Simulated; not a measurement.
Correlation energies from several functionals, in hartree. Species: Cm+ [Rn] 5f7 7s2; Hs+ [Rn] 5f14 6d5 7s2; Mc [Rn] 5f14 6d10 7s2 7p3. All-electron calculation, non-relativistic Kohn-Sham, exchange-only B88, spin-polarised, spherical densities, point nucleus. Program: a radial shooting solver on a logarithmic mesh with Libxc functionals. Every spin shell is full or empty, so the densities are truly spherical. Functionals are evaluated on that one density, not self-consistently.

functional,Cm+,Hs+,Mc
PW92,-10.088,-11.617,-12.515
VWN5,-10.128,-11.662,-12.562
PZ,-10.093,-11.628,-12.532
Chachiyo,-9.9769,-11.498,-12.392
LYP,-5.1876,-5.9379,-6.3885
PW91,-6.4379,-7.5057,-8.1333
OP (B88),-5.0938,-5.8493,-6.3036
TPSS,-6.0072,-7.0138,-7.6069
SCAN,-6.0812,-7.0906,-7.6669
r2SCAN,-6.0923,-7.0915,-7.6688

Timing: 3 timed runs behind this took 0.5 to 0.55 s of wall time each, on one thread (processor not recorded).
